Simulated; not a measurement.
Minus the highest occupied eigenvalue as an estimate of the ionisation energy, Th60+ to Th79+. The LB94 potential has the -1/r tail that LDA and GGA lack but no energy functional. Calculated with a radial shooting solver on a logarithmic mesh with Libxc functionals: non-relativistic Kohn-Sham, LB94 model potential, spin-polarised, spherical densities, point nucleus; open shells are filled with parallel spins first (spin-orbit coupling, left out, can overturn this in heavy ions); relativity is left out, which matters for an element this heavy.

| species | configuration | HOMO | -e(HOMO) (eV) | <r> (bohr) | IE, NIST (eV) | kind |
|---|---|---|---|---|---|---|
| Th60+ | [Ar] 3d10 4s2 | 4s | 3859.3 | 0.326 | 4230 | theory |
| Th61+ | [Ar] 3d10 4s1 | 4s up | 3933.1 | 0.325 | 4313 | semi-emp. |
| Th62+ | [Ar] 3d10 | 3d | 6970.4 | 0.140 | 6972 | theory |
| Th63+ | [Ar] 3d9 | 3d down | 7132.5 | 0.139 | 7130 | theory |
| Th64+ | [Ar] 3d8 | 3d down | 7295.6 | 0.138 | 7299 | theory |
| Th65+ | [Ar] 3d7 | 3d down | 7459.6 | 0.138 | 7480 | theory |
| Th66+ | [Ar] 3d6 | 3d down | 7624.4 | 0.137 | 7650 | theory |
| Th67+ | [Ar] 3d5 | 3d up | 7825.9 | 0.136 | 7810 | theory |
| Th68+ | [Ar] 3d4 | 3d up | 7995.5 | 0.135 | 8180 | theory |
| Th69+ | [Ar] 3d3 | 3d up | 8166.3 | 0.134 | 8350 | theory |
| Th70+ | [Ar] 3d2 | 3d up | 8337.9 | 0.134 | 8550 | theory |
| Th71+ | [Ar] 3d1 | 3d up | 8510.2 | 0.133 | 8720 | theory |
| Th72+ | [Ar] | 3p | 8981.6 | 0.155 | 9220 | theory |
| Th73+ | [Ne] 3s2 3p5 | 3p down | 9130.2 | 0.154 | 9370 | theory |
| Th74+ | [Ne] 3s2 3p4 | 3p down | 9279.0 | 0.153 | 9540 | theory |
| Th75+ | [Ne] 3s2 3p3 | 3p up | 9452.6 | 0.153 | 9690 | theory |
| Th76+ | [Ne] 3s2 3p2 | 3p up | 9603.9 | 0.152 | 10790 | theory |
| Th77+ | [Ne] 3s2 3p1 | 3p up | 9755.1 | 0.151 | 10970 | theory |
| Th78+ | [Ne] 3s2 | 3s | 10064.5 | 0.161 | 11340 | theory |
| Th79+ | [Ne] 3s1 | 3s up | 10215.1 | 0.160 | 11510 | theory |

Reference values: NIST Atomic Spectra Database (exp. = measured, semi-emp. = semi-empirical, theory = theoretical value adopted there). Relativity is left out here, which matters for elements this heavy. Open shells are spherical and high-spin; term and fine-structure splittings are not resolved. For the highly charged ions the gap to NIST does not measure LB94 alone. Relativity, which these runs lack, binds the s electron of Th79+ more strongly by about 1100 eV (Dirac minus Schroedinger energy of a one-electron ion with the same level; inner penetration adds to it), while NIST minus -e(HOMO) is 1294.9 eV. Steps in the NIST column where removal passes from j = l + 1/2 to j = l - 1/2 have no counterpart in these runs.

Run times: 20 timed runs behind this took 0.07 to 0.12 s of wall time each (median 0.1 s), on one thread (processor not recorded).
